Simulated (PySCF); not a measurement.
C6H5O, charge -1, singlet, at a GFN2-xTB geometry (a state made from the parent by changing its charge) (in this run its highest filled SCF level lies above zero, so its values depend strongly on the basis, on diffuse functions most of all); BLYP/STO-3G (PySCF).

The PySCF input:
```python
from pyscf import gto, scf, dft

mol = gto.M(
    atom='''
O     2.18772998    0.77056568    0.14399269
C     1.00035485    0.35234655    0.06584167
C    -0.04515596    1.09306027   -0.57422134
C    -1.33445772    0.62980775   -0.65437662
C    -1.69626729   -0.59746192   -0.11164545
C    -0.71393632   -1.35129632    0.51955478
C     0.58051804   -0.90449420    0.60945797
H     0.21270579    2.05532444   -1.00614464
H    -2.09237270    1.23364712   -1.15282369
H    -2.71799632   -0.95733692   -0.17889393
H    -0.98055295   -2.31599781    0.95056891
H     1.33004280   -1.51193511    1.10768575
''',
    basis='sto-3g',
    charge=-1,
    verbose=4,
)

mf = dft.RKS(mol)
mf.xc = 'blyp'
mf.grids.atom_grid = (99, 590)
mf.grids.prune = None
mf.kernel()
```

### Question
Write the output that PySCF gives for this input, abridged.

### Answer

```
PySCF version 2.14.0

[INPUT] verbose = 4
[INPUT] num. atoms = 12
[INPUT] num. electrons = 50
[INPUT] charge = -1
[INPUT] spin (= nelec alpha-beta = 2S) = 0
[INPUT] symmetry False subgroup None
[INPUT] Mole.unit = angstrom
[INPUT] Symbol           X                Y                Z      unit          X                Y                Z       unit  Magmom
[...]
nuclear repulsion = 261.610337431197
number of shells = 26
number of NR pGTOs = 120
number of NR cGTOs = 40
basis = sto-3g
ecp = {}

******** <class 'pyscf.dft.rks.RKS'> ********
method = RKS
initial guess = minao
damping factor = 0
level_shift factor = 0
DIIS = <class 'pyscf.scf.diis.CDIIS'>
diis_start_cycle = 1
diis_space = 8
diis_damp = 0
SCF conv_tol = 1e-09
SCF conv_tol_grad = None
SCF max_cycles = 50
direct_scf = True
direct_scf_tol = 1e-13
XC library pyscf.dft.libxc version 7.1.2
    S. Lehtola, C. Steigemann, M. J. T. Oliveira, and M. A. L. Marques,  SoftwareX 7, 1–5 (2018)
XC functionals = blyp
    A. D. Becke,  Phys. Rev. A 38, 3098 (1988)
    C. Lee, W. Yang, and R. G. Parr,  Phys. Rev. B 37, 785 (1988)
    B. Miehlich, A. Savin, H. Stoll, and H. Preuss,  Chem. Phys. Lett. 157, 200 (1989)
radial grids:
    Treutler-Ahlrichs [JCP 102, 346 (1995); DOI:10.1063/1.469408] (M4) radial grids

becke partition: Becke, JCP 88, 2547 (1988); DOI:10.1063/1.454033
pruning grids: None
grids dens level: 3
symmetrized grids: False
atomic radii adjust function: <function treutler_atomic_radii_adjust>
User specified grid scheme (99, 590)
small_rho_cutoff = 0
Set gradient conv threshold to 3.16228e-05
Initial guess from minao.
tot grids = 700920
init E= -303.937352914658
[...]
cycle= 1 E= -302.53090242905  delta_E= 1.41  |g|= 0.626  |ddm|= 5.16
[...]
cycle= 2 E= -298.643518851086  delta_E= 3.89  |g|= 2.52  |ddm|= 4.63
[...]
cycle= 3 E= -302.634884733211  delta_E= -3.99  |g|= 0.447  |ddm|= 4.35
[...]
cycle= 4 E= -302.705116090857  delta_E= -0.0702  |g|= 0.112  |ddm|= 0.754
[...]
cycle= 5 E= -302.698276269648  delta_E= 0.00684  |g|= 0.157  |ddm|= 0.385
[...]
cycle= 6 E= -302.707904991106  delta_E= -0.00963  |g|= 0.0522  |ddm|= 0.24
[...]
cycle= 7 E= -302.708831541643  delta_E= -0.000927  |g|= 0.0201  |ddm|= 0.0704
[...]
cycle= 8 E= -302.708947996539  delta_E= -0.000116  |g|= 0.0111  |ddm|= 0.0236
[...]
cycle= 9 E= -302.708989409203  delta_E= -4.14e-05  |g|= 0.000895  |ddm|= 0.0151
[...]
cycle= 10 E= -302.708989749178  delta_E= -3.4e-07  |g|= 9.51e-05  |ddm|= 0.00154
[...]
cycle= 11 E= -302.708989752453  delta_E= -3.27e-09  |g|= 7.82e-06  |ddm|= 0.000154
[...]
cycle= 12 E= -302.708989752483  delta_E= -2.98e-11  |g|= 6.3e-07  |ddm|= 1.55e-05
[...]
Extra cycle  E= -302.708989752481  delta_E= 2.27e-12  |g|= 1.91e-06  |ddm|= 3.73e-06
converged SCF energy = -302.708989752481
```
